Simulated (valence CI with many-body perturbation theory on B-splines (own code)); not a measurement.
## Ds27+: calculated level list

Calculated by valence CI with perturbative core correlation (CI+MBPT): five valence electrons over a frozen Dirac-Fock core [Xe] 4f14 5d10, radial functions for each j: 7 s, 7 p, 7 d, 7 f, 4 g, 2 h, with the one-electron correlation potential Σ1, the two-electron term Σ2, the three-electron term Σ3, Breit, model QED; selected CI, second order for the rest, scaled by the run's own slope (own B-spline code, finite nucleus).

No measured spectrum was set against this ion. As an estimate, large intervals hold to a few tenths of a per cent, small ones and those within an open d or f shell to about a per cent. Among the levels kept, up to 960 cm⁻¹ of a level comes from second order outside the variational space, and about a tenth of that is noise between levels of different J, which matters for small intervals. The start configuration was taken from a lighter ion of the sequence.

Levels 136 to 180 of 203, with energies above the lowest level, (5f5/2^4 6s) J=7/2. "Leading %" is the weight of the configuration and term that name the level; weights of strongly mixed levels are sums over their largest components and can fall short. In the jj column 3d3/2^4 stands for four electrons in 3d with j = 3/2. Lifetimes count E1, E2, E3, M1 and M2 decay at the calculated energies, and are blank where another channel may lead or the interval is too uncertain; long ones can be off by a factor of two.

```tsv
No.	Configuration	Term	J	E (cm⁻¹)	Leading %	g	Leading jj	Lifetime
136	5f⁴6s	²I	11/2	157730	35	1.016	5f5/2^2 5f7/2^2 6s (90 %)	18.2 μs
137	5f³6s²	²H°	9/2	158160	23	1.109	5f5/2 5f7/2^2 6s^2 (47 %)	12.1 μs
138	5f⁵	⁴M°	19/2	158290	34	1.037	5f5/2^3 5f7/2^2 (92 %)	3.30 ms
139	5f³6s²	²I°	13/2	158590	36	1.043	5f5/2^3 5f7/2^2 (56 %)	44.4 μs
140	5f³6s²	²P°	1/2	159570	60	0.404	5f5/2 5f7/2^2 6s^2 (93 %)	6.72 μs
141	5f⁵	²N°	21/2	160210	46	1.040	5f5/2^3 5f7/2^2 (97 %)	57.0 ms
142	5f⁴6s	²K	13/2	160300	37	1.059	5f5/2^2 5f7/2^2 6s (85 %)	19.5 μs
143	5f⁴6s	⁴H	11/2	160700	24	1.160	5f5/2^2 5f7/2^2 6s (57 %)	10.6 μs
144	5f⁴6s	²F	7/2	160770	24	1.138	5f5/2^2 5f7/2^2 6s (78 %)	7.04 μs
145	5f⁵	⁴K°	13/2	161020	40	1.005	5f5/2^3 5f7/2^2 (92 %)	24.1 μs
146	5f³6s²	⁴G°	11/2	161020	17	1.061	5f5/2^3 5f7/2^2 (52 %)	20.3 μs
147	5f⁵	²M°	17/2	161090	45	1.011	5f5/2^3 5f7/2^2 (90 %)	28.7 μs
148	5f⁵	⁴G°	5/2	164500	36	0.861	5f5/2^3 5f7/2^2 (82 %)	4.84 μs
149	5f⁵	⁶P°	7/2	164650	24	1.358	5f5/2^3 5f7/2^2 (39 %)	10.2 μs
150	5f⁴6s	²N	19/2	164650	53	1.004	5f5/2^2 5f7/2^2 6s (95 %)	3.98 ms
151	5f⁵	⁴F°	9/2	164900	23	1.067	5f5/2^3 5f7/2^2 (87 %)	6.21 μs
152	5f⁴6s	⁴G	7/2	165000	32	1.016	5f5/2^2 5f7/2^2 6s (90 %)	17.0 μs
153	5f⁴6s	⁴G	9/2	165060	43	1.082	5f5/2^2 5f7/2^2 6s (86 %)	14.2 μs
154	5f⁵	⁶F°	11/2	165180	26	1.090	5f5/2^3 5f7/2^2 (56 %)	6.55 μs
155	5f⁴6s	²D	5/2	165420	29	1.284	5f5/2^2 5f7/2^2 6s (66 %)	5.34 μs
156	5f³6s²	²D°	3/2	165640	40	1.000	5f5/2 5f7/2^2 6s^2 (81 %)	12.6 μs
157	5f⁴6s	²H	11/2	166130	35	1.082	5f5/2^2 5f7/2^2 6s (79 %)	8.75 μs
158	5f³6s²	²I°	13/2	167310	47	1.040	5f5/2 5f7/2^2 6s^2 (55 %)	27.1 μs
159	5f³6s²	²L°	17/2	167620	86	1.048	5f5/2 5f7/2^2 6s^2 (86 %)	30.3 μs
160	5f⁴6s	⁴K	11/2	168640	35	1.019	5f5/2^2 5f7/2^2 6s (95 %)	22.6 μs
161	5f⁴6s	⁴F	7/2	168890	21	1.131	5f5/2^2 5f7/2^2 6s (80 %)	4.05 μs
162	5f⁵	⁴G°	5/2	169290	30	1.034	5f5/2^3 5f7/2^2 (61 %)	3.23 μs
163	5f⁴6s	⁴K	15/2	169320	52	1.096	5f5/2^2 5f7/2^2 6s (69 %)	16.9 μs
164	5f⁴6s	⁴I	9/2	169360	29	1.016	5f5/2^2 5f7/2^2 6s (82 %)	3.54 μs
165	5f⁴6s	⁴G	5/2	170110	45	0.826	5f5/2^2 5f7/2^2 6s (85 %)	4.37 μs
166	5f⁴6s	⁴K	17/2	171180	49	1.112	5f5/2^2 5f7/2^2 6s (92 %)	21.3 μs
167	5f⁵	²K°	15/2	171880	37	1.084	5f5/2^3 5f7/2^2 (88 %)	39.8 μs
168	5f⁵	⁴D°	7/2	172230	23	1.122	5f5/2^3 5f7/2^2 (62 %)	3.02 μs
169	5f⁴6s	⁴D	3/2	172740	32	0.990	5f5/2^2 5f7/2^2 6s (90 %)	6.30 μs
170	5f⁴6s	⁴P	1/2	172770	32	2.211	5f5/2^2 5f7/2^2 6s (84 %)	16.9 μs
171	5f³6s²	²F°	5/2	173230	32	1.104	5f5/2 5f7/2^2 6s^2 (63 %)	6.15 μs
172	5f⁴6s	⁴K	15/2	173290	44	1.092	5f5/2 5f7/2^3 6s (52 %)	16.5 μs
173	5f⁴6s	²H	9/2	173690	35	1.035	5f5/2^2 5f7/2^2 6s (84 %)	18.9 μs
174	5f⁴6s	²G	7/2	174870	41	0.999	5f5/2^2 5f7/2^2 6s (83 %)	2.64 μs
175	5f⁵	⁴H°	7/2	176190	24	0.982	5f5/2^3 5f7/2^2 (83 %)	1.46 μs
176	5f⁵	²H°	11/2	176300	39	1.012	5f5/2^3 5f7/2^2 (86 %)	13.6 μs
177	5f⁴6s	⁶I	17/2	176400	32	1.124	5f5/2 5f7/2^3 6s (67 %)	62.2 μs
178	5f⁴6s	⁴F	5/2	176740	34	1.079	5f5/2^2 5f7/2^2 6s (90 %)	8.76 μs
179	5f³6s²	²G°	7/2	178080	16	1.118	5f5/2^3 5f7/2^2 (47 %)	9.46 μs
180	5f⁵	²D°	3/2	178110	25	1.277	5f5/2^3 5f7/2^2 (80 %)	1.91 μs
```

Where two levels of one J and parity lie close, their mixing, g and order are uncertain.

Time and hardware: the calculation behind this took 23 min on one thread of Intel Xeon at 2.3 GHz. The host was shared, so the time is rough.
